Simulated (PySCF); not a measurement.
(3E)-2-fluoropenta-1,3-diene (C5H7F), SMILES C=C(F)/C=C/C.

Coordinates come from a r2SCAN-D4/def2-SVP optimisation. Other conformers were not sampled.

Two levels are set side by side: TDA-PBE/def2-SVPD (PySCF) and TDA-LC-ωPBE/def2-SVPD (PySCF). Vertical, same geometry. The lowest singlet is HOMO→LUMO 68 %, HOMO−1→LUMO 15 % with PBE and HOMO→LUMO 95 % with the other functional; states are paired by order. Differences are taken from unrounded values.

```tsv
quantity	TDA-LC-ωPBE
lowest singlet excitation (eV)	6.32
lowest triplet excitation (TDA) (eV)	3.04
first bright state (f over 0.05) (eV)	6.32
its oscillator strength	1.14
```

**Question.** What does TDA-PBE give, and how far is it from TDA-LC-ωPBE? (Estimate from the structure and the level; the computed values follow.)

**Answer.** 
| quantity | TDA-PBE | TDA-PBE minus TDA-LC-ωPBE |
|---|---|---|
| lowest singlet excitation (eV) | 5.77 | -0.55 |
| lowest triplet excitation (TDA) (eV) | 3.08 | 0.04 |
| first bright state (f over 0.05) (eV) | 5.77 | -0.55 |
| its oscillator strength | 0.69 | -0.45 |

A lower first singlet is the usual sign of a functional without exact exchange. Differences between two approximate levels are no errors against the true value.

Rough cost on one machine, each run with all the roots and properties that it gave: TDA-LC-ωPBE against TDA-PBE about 4 times.
